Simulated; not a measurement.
Reaction (substitution at a C–C bond): `CC[Si](O)(F)F` + `[Cl][Al]([Cl])[SeH]` → `C[Se][Al]([Cl])[Cl]` + `C[Si](O)(F)F`

Program: an electronic-structure code. Geometries: PBE0-D4/def2-TZVP. ΔE: electronic, gas phase. CBS: MP2 limit from def2 TZ/QZ plus the TZ coupled-cluster correction, frozen cores. Functionals use def2-TZVPP. HSE06 is defined as in plane-wave codes. For Se outer-core shells are correlated without core-valence functions, which leaves a few kJ/mol of doubt a bond. Scalar relativity is left out up to krypton. One conformer a species, not always the lowest.

`CC[Si](O)(F)F`:

Cartesian coordinates in Å:
```
C 0.533 -1.514 0.074
C 0.909 -0.033 0.052
Si -0.530 1.104 0.159
O -1.523 0.855 -1.099
F -0.062 2.623 0.194
F -1.329 0.898 1.520
H 1.421 -2.146 0.011
H -0.117 -1.769 -0.765
H 0.004 -1.778 0.993
H 1.583 0.208 0.881
H 1.458 0.212 -0.863
H -2.348 1.339 -1.158
```

`[Cl][Al]([Cl])[SeH]`:

```xyz
5

Cl    1.592   -1.111    0.987
Al   -0.121   -0.009    0.563
Cl   -1.399    0.544    2.106
Se   -0.644    0.617   -1.577
H     0.571   -0.040   -2.079
```

`C[Se][Al]([Cl])[Cl]`:

```xyz
8

C    -0.467   -1.380   -0.404
Se   -0.393   -0.426    1.314
Al    0.490    1.554    0.606
Cl    0.785    3.093    1.975
Cl    1.030    1.850   -1.389
H     0.282   -0.996   -1.092
H    -1.461   -1.268   -0.827
H    -0.267   -2.426   -0.184
```

`C[Si](O)(F)F`:

```xyz
9

C     0.539    1.050   -0.434
Si   -0.434   -0.318    0.297
O     0.293   -1.734   -0.007
F    -0.610   -0.122    1.865
F    -1.918   -0.335   -0.273
H     1.544    1.074   -0.010
H     0.625    0.923   -1.515
H     0.058    2.011   -0.237
H    -0.099   -2.548    0.314
```

**Question.** Is it downhill or uphill in electronic energy at CCSD(T)/CBS, and by how much? (Best estimate.)

**Answer.** The calculation gave: Downhill: ΔE = -4.0 kJ/mol.

**Question.** What do these levels give: PBE-D4, PBE0, HSE06, MP2/def2-SVP, CCSD(T)/def2-SVP, HF/def2-QZVPP? (Best estimate.)

**Answer.** The calculation gave: PBE-D4 -5.4, PBE0 -2.9, HSE06 -3.1, MP2/def2-SVP 11.1, CCSD(T)/def2-SVP 14.1, HF/def2-QZVPP -0.3 kJ/mol.

Largest T1 diagnostic among the species: 0.011.

From BLYP to BHLYP (50 % exact exchange), in def2-TZVPP and without D4, ΔE moves by +5.2 kJ/mol. In def2-TZVPP, CCSD(T) changes the Hartree–Fock value by −3.4 kJ/mol (the triples alone add −1.7 kJ/mol) and MP2 changes it by −6.4 kJ/mol.

Wall times of runs on species here (5 to 12 atoms): PBE-D4/def2-TZVPP single point (4 runs), 1.8 to 3.2 s each; PBE0-D4/def2-TZVPP single point (4 runs), 2 to 4.7 s each; CCSD(T)/def2-SVP single point (4 runs), 2.9 to 9.5 s each; PBE0-D4/def2-TZVP relaxation (4 runs), 17 to 34 s each; CCSD(T)/def2-TZVPP single point (4 runs), 73 s to 6 min each; PBE0-D4/def2-TZVP vibrational analysis (4 runs), 72 s to 3.2 min each. They ran on 2 to 4 threads of various AMD EPYC and Arm Neoverse processors (where recorded). Some hosts were shared with other jobs. The program was a development build.
